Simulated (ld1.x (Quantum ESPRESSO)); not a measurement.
## Plane-wave convergence, RRKJ potential for H

```
Element                 : H (Z = 1)
Generator               : ld1.x (Quantum ESPRESSO) 7.5
Type                    : norm-conserving RRKJ (Kleinman–Bylander form)
Functional              : PBE
Relativity              : scalar-relativistic
Frozen core             : none
Valence charge          : 1
Reference configuration : 1s1
Partial waves           : 2p channel at 0.4 Ry: rc 1.05 bohr; 1s (bound): rc 1.30 bohr
Local potential         : the s channel
Core correction         : none
rho0                    : 0.005
```

The pseudo-atom Hamiltonian at the reference potential is diagonalised in spherical Bessel functions j_l(qr) that vanish at 20 bohr, with q² up to the cutoff. All-electron valence levels (Ry): 1s -0.4772.

Problem. How do the lowest levels (Ry) of each channel move with the cutoff, and are there ghosts?

Solution.

| cutoff (Ry) | p #1 | p #2 | s #1 | d #1 | f #1 | f #2 | Σ f·Δε (mRy) |
| --- | --- | --- | --- | --- | --- | --- | --- |
| 8 | 0.0294 | 0.1001 | -0.4248 | 0.0773 | 0.1194 | 0.2591 | 52.4 |
| 10 | 0.0294 | 0.1000 | -0.4392 | 0.0773 | 0.1194 | 0.2591 | 38.0 |
| 12 | 0.0294 | 0.1000 | -0.4502 | 0.0773 | 0.1194 | 0.2591 | 27.0 |
| 15 | 0.0294 | 0.1000 | -0.4586 | 0.0773 | 0.1194 | 0.2591 | 18.6 |
| 18 | 0.0294 | 0.1000 | -0.4672 | 0.0773 | 0.1194 | 0.2591 | 10.0 |
| 21 | 0.0294 | 0.1000 | -0.4709 | 0.0773 | 0.1194 | 0.2591 | 6.3 |
| 25 | 0.0294 | 0.1000 | -0.4734 | 0.0773 | 0.1194 | 0.2591 | 3.8 |
| 30 | 0.0294 | 0.1000 | -0.4756 | 0.0773 | 0.1194 | 0.2591 | 1.6 |
| 35 | 0.0294 | 0.1000 | -0.4766 | 0.0773 | 0.1194 | 0.2591 | 0.6 |
| 40 | 0.0294 | 0.1000 | -0.4770 | 0.0773 | 0.1194 | 0.2591 | 0.2 |
| 45 | 0.0294 | 0.1000 | -0.4770 | 0.0773 | 0.1194 | 0.2591 | 0.2 |
| 400 | 0.0294 | 0.1000 | -0.4772 | 0.0773 | 0.1194 | 0.2591 | 0.0 |

Result: no extra level below or beside the all-electron valence levels (p, s, d, f tested); 10 mRy is reached at 21 Ry and 1 mRy at 35 Ry.

The calculation behind this took 0.22 s of wall time on one thread (processor not recorded).
